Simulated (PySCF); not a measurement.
PySCF was given this input:
```python
from pyscf import gto, scf, dft, solvent

mol = gto.Mole()
mol.atom = '''
    Ge   -0.00000000   -0.00000000   -0.40135630
    F     0.00000000    0.00000000    1.42704462
'''
mol.basis = 'cc-pvdz'
mol.spin = 1
mol.verbose = 4
mol.build()

mf = dft.UKS(mol)
mf.xc = 'pbe0'
mf = mf.ddCOSMO()
mf.with_solvent.eps = 1.8819
mf.kernel()
mf.analyze()
```

Q: Estimate the nuclear repulsion energy that PBE0/cc-pVDZ, ddCOSMO(n-hexane) (PySCF) returns for this input.

A: 83.3532 Eh

Q: Give the <S^2> at the level PBE0/cc-pVDZ, ddCOSMO(n-hexane).

A: 0.753

Q: What is the computed HOMO energy (PBE0/cc-pVDZ, ddCOSMO(n-hexane))?

A: -4.95 eV

These values belong to the state on which the SCF converged, which isn't shown to be the lowest.
